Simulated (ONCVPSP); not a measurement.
**Scattering properties, ONCV potential for La**

ONCVPSP 4.0.1 input, shortened (lines: element, Z, core and valence counts, functional; n l f; lmax; l rc ep ncon nbas qcut; lloc lpopt rc5 dvloc0; l nproj debl; icmod fcfact rcfact), PBE, fully relativistic:

```
  La 57.00    9    4        4      upf
    1    0    2.00
    2    0    2.00
    2    1    6.00
    3    0    2.00
    3    1    6.00
    3    2   10.00
    4    0    2.00
    4    1    6.00
    4    2   10.00
    5    0    2.00
    5    1    6.00
    5    2    1.00
    6    0    2.00
    3
    0    2.95    0.00    4    9    4.50
    1    3.05    0.00    5   10    4.30
    2    2.50    0.00    4    7    3.60
    3    2.75    0.44    4    8    4.10
    4    5    2.40    0.00
    0    2    1.30
    1    2    1.90
    2    2    0.90
    3    3    0.90
    3    3.50    1.70
```

Open shells are filled in proportion to 2j + 1.

In the f channel the program set the typed energies aside and used -0.155, 0.745, 1.645 Ha (j = l + 1/2; the other j can differ).

The phase is arctan(r·R′/R) of the radial function R(r), unwrapped; energies in Ha, scanned from -3 to 5 Ha. A pole is an energy at which the radial function vanishes at the test radius. The pseudo phase is shifted by a multiple of π to meet the all-electron one at the reference energy, and phase errors are pseudo minus all-electron; the curves can meet again beyond the range given. Levels narrower than the energy grid can be missing from the lists of poles.

```json
{"channel": "s", "radius (bohr)": "3.00", "reference energy (Ha)": "-0.14", "poles, all-electron": "-1.38, 1.48", "poles, pseudo": "-1.38, 1.44, 3.34", "unbroken range about the reference energy with phases within 0.05 rad": "below 2.1", "phase error 1 Ha above the reference energy (rad)": "-0.002"}
{"channel": "p3/2", "radius (bohr)": "3.09", "reference energy (Ha)": "-0.79", "poles, all-electron": "-0.69, 1.92", "poles, pseudo": "-0.69, 1.91, 4.74", "unbroken range about the reference energy with phases within 0.05 rad": "below 3.0", "phase error 1 Ha above the reference energy (rad)": "-0.003"}
{"channel": "p1/2", "radius (bohr)": "3.09", "reference energy (Ha)": "-0.89", "poles, all-electron": "-0.80, 1.78", "poles, pseudo": "-0.80, 1.78, 4.78", "unbroken range about the reference energy with phases within 0.05 rad": "below 2.9", "phase error 1 Ha above the reference energy (rad)": "-0.001"}
{"channel": "d5/2", "radius (bohr)": "2.54", "reference energy (Ha)": "-0.11", "poles, all-electron": "0.78", "poles, pseudo": "0.78, 4.71", "unbroken range about the reference energy with phases within 0.05 rad": "below 2.3", "phase error 1 Ha above the reference energy (rad)": "-0.000"}
{"channel": "d3/2", "radius (bohr)": "2.54", "reference energy (Ha)": "-0.12", "poles, all-electron": "0.74, 4.99", "poles, pseudo": "0.74, 4.69", "unbroken range about the reference energy with phases within 0.05 rad": "below 2.3", "phase error 1 Ha above the reference energy (rad)": "-0.000"}
{"channel": "f7/2", "radius (bohr)": "2.79", "reference energy (Ha)": "-0.16", "poles, all-electron": "-0.11, 1.92", "poles, pseudo": "-0.11, 1.91, 3.33", "unbroken range about the reference energy with phases within 0.05 rad": "below 2.5", "phase error 1 Ha above the reference energy (rad)": "-0.000"}
{"channel": "f5/2", "radius (bohr)": "2.79", "reference energy (Ha)": "-0.16", "poles, all-electron": "-0.12, 1.91", "poles, pseudo": "-0.12, 1.91, 3.34", "unbroken range about the reference energy with phases within 0.05 rad": "below 2.5", "phase error 1 Ha above the reference energy (rad)": "-0.000"}
```

Phases in the d3/2 channel:

```
E (Ha)  all-electron  pseudo
 -2.98         1.365   1.365
 -2.76         1.354   1.353
 -2.54         1.341   1.340
 -2.32         1.325   1.325
 -2.10         1.306   1.306
 -1.88         1.282   1.281
 -1.66         1.251   1.250
 -1.44         1.208   1.208
 -1.22         1.147   1.147
 -1.00         1.050   1.050
 -0.78         0.874   0.874
 -0.56         0.494   0.494
 -0.34        -0.280  -0.280
 -0.12        -0.953  -0.953
  0.10        -1.260  -1.260
  0.32        -1.413  -1.413
  0.54        -1.507  -1.507
  0.76        -1.575  -1.575
  0.98        -1.633  -1.633
  1.20        -1.689  -1.689
  1.42        -1.752  -1.752
  1.64        -1.834  -1.835
  1.86        -1.961  -1.964
  2.08        -2.204  -2.218
  2.30        -2.777  -2.830
  2.52        -3.669  -3.733
  2.74        -4.148  -4.185
  2.96        -4.353  -4.377
  3.18        -4.460  -4.479
  3.40        -4.526  -4.543
  3.62        -4.572  -4.587
  3.84        -4.606  -4.622
  4.06        -4.633  -4.649
  4.28        -4.655  -4.673
  4.50        -4.675  -4.695
  4.72        -4.692  -4.715
  4.94        -4.709  -4.736
```

The ONCVPSP run behind this took 7.6 s on one thread (processor not recorded).
